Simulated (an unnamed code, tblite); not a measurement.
Removing and adding an electron: Ga(CNMe)H3 (C₂H₆GaN). The state is a singlet with charge 0. Geometry: r2SCAN-D4/def2-SVP. The unnamed code, gas phase; energy differences of separate SCF runs; the oxidised species was run as a doublet alone; the reduced species was run as a doublet alone.

```xyz
10

Ga   -0.4117   -1.7940   -1.5991
C    -0.0576   -0.2497   -0.2303
N     0.1393    0.6056    0.5394
C     0.3771    1.6431    1.4648
H    -0.1360    2.5581    1.1350
H     1.4573    1.8373    1.5339
H    -0.0029    1.3508    2.4545
H     0.3982   -2.9461   -0.8959
H     0.2185   -1.1484   -2.8887
H    -1.9821   -1.8566   -1.5136
```

The xTB rows come from tblite. HOMO above LUMO, or a gap near zero within one spin, warns that the state may not be the lowest or that an electron is smeared out.

(1) Estimate orbital energies and vertical ionisation energies and electron affinities at: GFN1-xTB; PBE-D4/def2-TZVPD; r2SCAN-D4/def2-TZVP; r2SCAN-D4/def2-TZVPD; PBE0-D4/def2-TZVP; PBE0-D4/def2-TZVPD.

## Answers

(1) 
| level | −HOMO (eV) | vertical IE (eV) | −LUMO (eV) | vertical EA (eV) | HOMO–LUMO gap (eV) | remarks |
| --- | --- | --- | --- | --- | --- | --- |
| GFN1-xTB | 11.58 | 14.38 | 7.77 | – | 3.81 | – |
| PBE-D4/def2-TZVPD | 6.21 | – | 1.85 | -0.37 | 4.35 | HOMO above zero (-1 doublet), gap within one spin near zero (-1 doublet) |
| r2SCAN-D4/def2-TZVP | 6.49 | 9.49 | 1.63 | – | 4.87 | gap within one spin near zero (+1 doublet) |
| r2SCAN-D4/def2-TZVPD | 6.49 | – | 1.64 | -0.51 | 4.86 | HOMO above zero (-1 doublet) |
| PBE0-D4/def2-TZVP | 7.39 | 9.61 | 0.82 | – | 6.57 | – |
| PBE0-D4/def2-TZVPD | 7.39 | – | 0.85 | -0.48 | 6.54 | HOMO above zero (-1 doublet) |

Run but left out: PBE-D4/def2-TZVP (charge +1 doublet: an occupied level 0.19 eV above an empty one).   A HOMO above zero means that the electron is unbound at that level or that self-interaction error raises the level; the energy of removing that electron tells which. Raw xTB energy differences between charge states are shifted by several eV; the methods need an empirical correction for them. A negative affinity means that the extra electron isn't bound; its size then hangs on the basis.

Wall times with 10 atoms in the input: PBE0-D4/def2-TZVP single point in the unnamed code (2 runs), 2.6 to 8 s each on 4 threads; r2SCAN-D4/def2-TZVP single point in the unnamed code (2 runs), 2.7 to 13 s each on 4 threads; PBE-D4/def2-TZVPD single point in the unnamed code (2 runs), 1.9 to 21 s each on 4 threads; PBE0-D4/def2-TZVPD single point in the unnamed code (2 runs), 2.6 to 23 s each on 4 threads; r2SCAN-D4/def2-TZVPD single point in the unnamed code (2 runs), 3.8 to 53 s each on 4 threads. They ran on Arm Neoverse V2. The times give a sense of scale, and aren't a controlled comparison. The hosts were shared with other jobs. The unnamed code was a development build.
